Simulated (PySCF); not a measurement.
Structure problem from calculated spectra and properties.

Formula: C4H9B.

- Rotational structure: rotational constants A, B, C: 7.238, 3.549, 2.453 GHz [PBE0-D3(BJ)/def2-SVP]
- XPS: B1s 195.2, C1s 289.8 (×2), C1s 289.9, C1s 290.5 eV [ΔSCF SCAN, pcX-2 on the ionised atom, pcseg-1 elsewhere, spin-free X2C]
- Dipole: 0.40 D [B3LYP/def2-SVPD]
- NMR, other nuclei: isotropic shieldings of nuclei other than C and H, by class: 22 (1 B) ppm [GIAO B3LYP/pcSseg-1]
- 13C NMR: chemical shifts (computed TMS as zero) by class: 151.2 (1 C), 148.8 (1 C), 11.8 (2 C) ppm [GIAO B3LYP/pcSseg-1]
- UV, strongest line: among the 10 lowest singlet transitions: S3 at 6.10 eV (203 nm, f = 0.331) [TDDFT B3LYP/def2-SVPD]
- Polarisability: 66.4 au [B3LYP/def2-SVPD]
- Triplet: lowest triplet excitation (Tamm–Dancoff): 3.80 eV [TDA B3LYP/def2-SVPD]
- 1H NMR: chemical shifts (computed TMS as zero) by class: 6.71 (1 H), 6.67 (1 H), 6.43 (1 H), 0.85 (6 H) ppm [GIAO B3LYP/pcSseg-1]

Gas-phase values; electronic properties from PySCF, density fitting. Levels stand in brackets. Geometry: PBE0-D3(BJ)/def2-SVP, one conformer, isolated molecule. NMR classes are plain means over equivalent atoms (diastereotopic ones count apart unless rotation or inversion swaps them), as if these changed places fast.

Task: Propose a structure and show how it fits.

Result: 4 carbons fall into 3 classes; from least to most shielded: carbon bonded to B, C and H (151.2 ppm), carbon bonded to C and 2 H (148.8 ppm), carbon bonded to B and 3 H (11.8 ppm, 2 C, up to 6.8 ppm apart in this geometry). Hydrogen classes from least to most shielded: 1 H on a carbon bonded to B, C and H (6.71 ppm), 1 H on a carbon bonded to C and 2 H (6.67 ppm), 1 H on a carbon bonded to C and 2 H (6.43 ppm), 6 H on 2 like atoms (carbon bonded to B and 3 H) (0.85 ppm, a mean of values up to 0.7 ppm apart in this geometry). The other shieldings belong to: 22 ppm, boron bonded to 3 C. The core levels belong to: B1s 195.2 eV, boron bonded to 3 C; C1s 289.8 eV, carbon bonded to B and 3 H; C1s 289.9 eV, carbon bonded to B, C and H; C1s 290.5 eV, carbon bonded to C and 2 H. One atom of each topological class was ionised and stands for its class. By its constants the optimised geometry is an asymmetric top. Structure: BMe2(vinyl), `C=CB(C)C`. Computed isomers that give other values at the same levels: `BC1CCC1` (rotational constant A: 9.916 GHz; this holds for the one conformer computed); `BCC(=C)C` (smallest rotational constant: 2.909 GHz; this holds for the one conformer computed); `B1CCCC1` (core binding energies: B1s 195.6, C1s 289.9 (×2), C1s 290.4 (×2) eV). The assignments are read from this structure; whether some other isomer fits the data as well wasn't checked.

Cost: 7 timed runs behind this (inputs of 14 atoms) needed 15 s to 2.9 min of wall time each (median 38 s), on one thread of Arm Neoverse V1 or Intel Xeon at 2.7 GHz (where recorded). For example: B3LYP/pcSseg-1 NMR shielding, 15 s; TDDFT B3LYP/def2-SVPD, 29 s; PBE0-D3(BJ)/def2-SVP geometry optimisation (3 runs), 49 s to 2.9 min each. Each time covers all that its run computed. Some hosts were shared with other jobs, which can slow a run.
